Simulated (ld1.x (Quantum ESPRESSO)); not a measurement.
# Scattering properties, PAW potential for Pu

- Element: plutonium (Pu)
- Generator: ld1.x (Quantum ESPRESSO) 7.5
- Type: PAW
- Functional: PBE
- Relativity: scalar-relativistic
- Frozen core: [Xe] 4f14 5d10
- Valence charge: 16
- Reference configuration: 5f6 6s2 6p6 6d0 7s2 7p0
- Partial waves: 6s (bound): rcut 1.85, rcutus 2.30 bohr; 7s (bound): rcut 1.85, rcutus 2.30 bohr; 6p (bound): rcut 2.80, rcutus 3.50 bohr; 7p (bound, empty): rcut 2.80, rcutus 3.50 bohr; 6d (bound, empty): rcut 3.85, rcutus 4.35 bohr; 6d channel at 1.7 Ry: rcut 3.85, rcutus 4.35 bohr; 5f (bound): rcut 1.00, rcutus 1.10 bohr; 5f channel at 2.45 Ry: rcut 1.00, rcutus 1.10 bohr
- Local potential: all-electron potential smoothed inside 1.55 bohr (lloc = -1)
- Core correction: Bessel-smoothed model core inside 0.75 bohr
- Augmentation charge: BESSEL, radius 1.05 bohr

The phase is arctan(r·u′/u) with u = r·R(r), unwrapped; energies in Ry, scanned from -6 to 5 Ry. A pole is an energy at which the radial function vanishes at the test radius. The pseudo phase is shifted by a multiple of π to meet the all-electron one at the reference energy, and phase errors are pseudo minus all-electron; the curves can meet again beyond the range given. Levels narrower than the energy grid can be missing from the lists of poles.

```
channel  radius (bohr)  reference energy (Ry)  poles, all-electron      poles, pseudo  unbroken range about the reference energy with phases within 0.05 rad  phase error 1 Ry above the reference energy (rad)
      s           4.71                  -0.28           0.10, 2.69         0.10, 2.70                                                              below 4.2                                             +0.000
      d           4.71                  -0.10           0.08, 2.00   0.08, 1.98, 2.91                                                              below 0.7                                             -0.114
      f           4.71                  -0.14    -0.13, 1.48, 3.91  -0.13, 1.48, 3.91                                                        the whole range                                             +0.000
```

Note: ghost state, extra bound levels that the all-electron valence spectrum of the same l lacks: s at -189.5 eV (p not tested). A true bound ghost makes a file unfit for plane-wave use. Its overlap operator is not positive definite in a basis up to 400 Ry (lowest eigenvalue p -0.80), so the file is unfit for use: the generalised eigenproblem breaks down once the basis is large enough, and its test numbers describe a broken file.

Phases in the s channel:

```
E (Ry)  all-electron  pseudo
 -6.00         1.482   1.482
 -5.74         1.479   1.479
 -5.48         1.477   1.477
 -5.22         1.474   1.474
 -4.96         1.472   1.472
 -4.70         1.469   1.469
 -4.44         1.466   1.466
 -4.18         1.462   1.462
 -3.92         1.458   1.458
 -3.66         1.453   1.453
 -3.40         1.449   1.449
 -3.14         1.443   1.443
 -2.88         1.437   1.437
 -2.62         1.429   1.429
 -2.36         1.420   1.420
 -2.10         1.408   1.408
 -1.84         1.394   1.394
 -1.58         1.374   1.374
 -1.32         1.346   1.346
 -1.06         1.301   1.301
 -0.80         1.211   1.211
 -0.54         0.909   0.909
 -0.28        -0.910  -0.910
 -0.02        -1.491  -1.491
  0.24        -1.635  -1.635
  0.50        -1.732  -1.732
  0.76        -1.860  -1.860
  1.02        -2.179  -2.177
  1.28        -3.529  -3.520
  1.54        -4.338  -4.336
  1.80        -4.531  -4.529
  2.06        -4.614  -4.613
  2.32        -4.664  -4.663
  2.58        -4.700  -4.699
  2.84        -4.730  -4.728
  3.10        -4.758  -4.756
  3.36        -4.790  -4.787
  3.62        -4.830  -4.826
  3.88        -4.894  -4.885
  4.14        -5.030  -5.003
  4.40        -5.567  -5.403
  4.66        -7.197  -7.014
  4.92        -7.587  -7.546
```

The phases are scanned on a grid, which can step over a narrow ghost, so a range of agreement may be shorter than given.

The run behind this took 4.5 s of wall time on one thread (processor not recorded).
